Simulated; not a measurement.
This geometry of CH2O3Si (7 atoms, charge 0, multiplicity 1) is a first-order saddle point.

Method: RKS B3LYP-D4/cc-pVDZ.

```xyz
7
Properties=species:S:1:pos:R:3
O -1.117 -1.565 0.943
Si 0.125 -1.612 -0.184
C 0.157 0.429 -0.284
O -0.610 1.068 0.403
O 0.972 1.061 -1.208
H -1.365 -0.633 1.143
H 1.838 1.252 -0.813
```

(1) Which two structures does it join? (They come from a converged band through this point; their orientation in space is the band's.)

(2) How far does it lie above each of them?

Results:

(1) No bond is made or broken. The dihedral Si2–C3–O5–H7 goes from 180 to 0°.

Image 0:

```xyz
7
Properties=species:S:1:pos:R:3
O -1.435 -1.409 0.753
Si -0.210 -1.689 -0.358
C 0.360 0.260 -0.218
O -0.241 1.022 0.523
O 1.406 0.664 -0.963
H -1.423 -0.465 1.040
H 1.543 1.617 -0.777
```

Image 6:

```xyz
7
Properties=species:S:1:pos:R:3
O -1.333 -1.451 0.654
Si -0.054 -1.476 -0.420
C 0.273 0.518 -0.064
O -0.464 1.076 0.726
O 1.257 1.230 -0.662
H -1.427 -0.536 1.023
H 1.748 0.640 -1.257
```

(2) 0.64 eV above the first and 0.44 eV above the second. This is the barrier of this one path; another mechanism may lie lower.

Run time: 3.4 min on 1 thread of Intel(R) Xeon(R) Processor @ 2.70GHz, with other jobs on the host, peak memory 0.17 GiB.
